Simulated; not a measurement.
C₂H₆SZn (`C[S][Zn][CH3]`). Charge 0, multiplicity 1. All single points use the PBE0-D4/def2-TZVP geometry. It is one conformer, not always the lowest.

```xyz
10

C    -1.705   -1.664   -0.123
S     0.034   -1.929    0.358
Zn    0.867    0.073    0.203
C     1.635    1.845    0.073
H    -2.216   -0.986    0.559
H    -1.792   -1.293   -1.144
H    -2.195   -2.636   -0.070
H     2.688    1.825    0.364
H     1.571    2.221   -0.950
H     1.112    2.543    0.731
```

(1) What is the dipole moment at PBE/def2-TZVPP? (An estimate is asked.)

(2) And with r2SCAN, B3LYP, ωB97M-V? (Best estimate.)

(3) Give the Mulliken charges with PBE, B3LYP, r2SCAN in def2-TZVPP. (Estimate.)

## Answers

(1) The program gave: 1.67 D, with components (-0.70, 1.46, -0.44) D in this frame, pointing from negative to positive charge.

(2) The program gave: r2SCAN 1.75 D, B3LYP 1.69 D, ωB97M-V 1.69 D.

(3) Computed: 
| atom | PBE | B3LYP | r2SCAN |
| --- | --- | --- | --- |
| C1 | -0.27 | -0.27 | -0.14 |
| S2 | -0.25 | -0.27 | -0.30 |
| Zn3 | 0.25 | 0.33 | 0.32 |
| C4 | -0.42 | -0.44 | -0.37 |
| H5 | 0.12 | 0.12 | 0.08 |
| H6 | 0.12 | 0.12 | 0.08 |
| H7 | 0.12 | 0.12 | 0.08 |
| H8 | 0.11 | 0.10 | 0.08 |
| H9 | 0.11 | 0.10 | 0.08 |
| H10 | 0.11 | 0.10 | 0.08 |

B3LYP here is the variant with VWN-RPA as its local correlation; programs differ in this.

Wall times of runs on this molecule (10 atoms): PBE0-D4/def2-TZVPP single point, 3.6 s; B97M-V/def2-TZVPP single point, 8 s; wB97M-V/def2-TZVPP single point, 12 s; PBE0-D4/def2-TZVP relaxation, 19 s; PBE0-D4/def2-TZVP vibrational analysis, 2.2 min. They ran on 4 threads of Arm Neoverse V2. The hosts were shared, so the times are rough. The program was a development build.
